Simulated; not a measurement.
Reactions of `C#Cc1ccccc1`.

Gas-phase electronic energies from the program, PBE0-D4/def2-TZVP geometries. CCSD(T)/CBS adds triple-zeta CCSD(T) − MP2 to the extrapolated MP2 energy (def2 sets, frozen cores). This one scheme is used for every species, atoms too. No spin–orbit coupling; open shells (•) take unrestricted orbitals. Spin–orbit coupling would lower the free atoms: a little for C. Each species was taken in one conformer, which may not be the lowest.

Problem. Order these by ΔE at CCSD(T)/CBS, lowest first. (An estimate is asked.)
A. `C#Cc1ccccc1` + `CC(C)C` → `CC(C)Cc1ccccc1` + acetylene
B. `C#Cc1ccccc1` + H₂S → `Sc1ccccc1` + acetylene
C. `C#Cc1ccccc1` → 8 C• + 6 H•
D. `C#Cc1ccccc1` + `CC(O)O` → `C#COC(C)O` + benzene
E. `C#Cc1ccccc1` + `NCS` → `C#CSCN` + benzene

Solution. E (+3.8 kJ/mol), A (+20.6 kJ/mol), B (+37.1 kJ/mol), D (+89.0 kJ/mol), C (+6909.4 kJ/mol).

Largest T1 diagnostic: 0.013, for `C#C`.

Wall-clock times of runs on species here: PBE0-D4/def2-TZVP vibrational analysis (9 runs), 2.9 s to 6.3 min each. They ran on 2 to 4 threads of various AMD EPYC, Arm Neoverse and Intel Xeon processors (where recorded), plus one NVIDIA H100 GPU for 2 of the runs. Some shared hosts and GPUs; development build.
